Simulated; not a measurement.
At, 85 electrons, occupied as [Hg] 6p5.

Calculated with a radial shooting solver on a logarithmic mesh with Libxc functionals: non-relativistic Kohn-Sham, LB94 model potential, spin-polarised, spherical densities, point nucleus; open shells are filled with parallel spins first (spin-orbit coupling, left out, can overturn this in heavy ions); relativity is left out, which matters for an element this heavy.

Energy parts (eV):
| part | energy |
|---|---|
| kinetic | 579881.10 |
| electron-nucleus | -1377753.64 |
| Hartree | 229537.55 |
(The LB94 potential has no energy functional, so no total or exchange-correlation energy is given.)

Orbitals (lengths in bohr, moments of r in powers of bohr; <r^-3> diverges for s and p1/2; r(max) is where P^2 peaks):
| orbital | occ. | eigenvalue (eV) | <r^4> | <r> | r(max) | <r^-3> |
|---|---|---|---|---|---|---|
| 1s down | 1 | -85374.44 | 4.496e-07 | 0.01779 | 0.01182 | - |
| 1s up | 1 | -85374.44 | 4.496e-07 | 0.01779 | 0.01182 | - |
| 2s up | 1 | -14536.05 | 0.00007130 | 0.07466 | 0.06405 | - |
| 2s down | 1 | -14536.04 | 0.00007130 | 0.07466 | 0.06405 | - |
| 2p up | 3 | -14027.02 | 0.00004436 | 0.06300 | 0.04960 | 22050 |
| 2p down | 3 | -14027.00 | 0.00004436 | 0.06300 | 0.04960 | 22050 |
| 3s up | 1 | -3539.259 | 0.002353 | 0.1871 | 0.1741 | - |
| 3s down | 1 | -3539.248 | 0.002353 | 0.1871 | 0.1741 | - |
| 3p up | 3 | -3292.815 | 0.002059 | 0.1778 | 0.1634 | 4893 |
| 3p down | 3 | -3292.803 | 0.002059 | 0.1778 | 0.1634 | 4893 |
| 3d up | 5 | -2830.967 | 0.001341 | 0.1546 | 0.1278 | 882.2 |
| 3d down | 5 | -2830.956 | 0.001341 | 0.1546 | 0.1278 | 882.2 |
| 4s up | 1 | -825.3944 | 0.04937 | 0.4070 | 0.3849 | - |
| 4s down | 1 | -825.3830 | 0.04937 | 0.4070 | 0.3849 | - |
| 4p up | 3 | -715.2257 | 0.05191 | 0.4084 | 0.3827 | 1193 |
| 4p down | 3 | -715.2150 | 0.05191 | 0.4084 | 0.3827 | 1193 |
| 4d up | 5 | -510.8129 | 0.05732 | 0.4092 | 0.3723 | 194.6 |
| 4d down | 5 | -510.8041 | 0.05732 | 0.4092 | 0.3723 | 194.5 |
| 4f up | 7 | -231.5595 | 0.07132 | 0.4081 | 0.3227 | 46.87 |
| 4f down | 7 | -231.5507 | 0.07132 | 0.4081 | 0.3227 | 46.87 |
| 5s up | 1 | -155.1679 | 1.061 | 0.8787 | 0.8185 | - |
| 5s down | 1 | -155.1385 | 1.063 | 0.8789 | 0.8185 | - |
| 5p up | 3 | -116.2464 | 1.389 | 0.9322 | 0.8551 | 247.7 |
| 5p down | 3 | -116.2356 | 1.393 | 0.9327 | 0.8552 | 247.5 |
| 5d down | 5 | -51.2575 | 3.019 | 1.100 | 0.9614 | 29.87 |
| 5d up | 5 | -51.2046 | 3.011 | 1.099 | 0.9608 | 29.95 |
| 6s down | 1 | -19.7084 | 41.62 | 2.151 | 1.882 | - |
| 6s up | 1 | -19.6784 | 42.78 | 2.165 | 1.890 | - |
| 6p up | 3 | -11.0802 | 104.2 | 2.646 | 2.206 | 27.05 |
| 6p down | 2 | -10.9844 | 101.4 | 2.625 | 2.188 | 27.90 |

The highest occupied level is 6p down at -10.984 eV. The spin density at the nucleus is -0.6469 e/bohr^3 (1s -0.0393, 2s 0.0345, 3s 0.0284, 4s 0.0529, 5s 0.1279, 6s -0.8513). The electron density at the nucleus is 4.421e+05 e/bohr^3. Summed over all electrons, <r^2> = 78.57 bohr^2, which gives a Langevin (diamagnetic) susceptibility term of -62.2 x 10^-6 cm^3/mol.

Run time: the run behind this took 1.8 s (wall time) on one thread (processor not recorded).
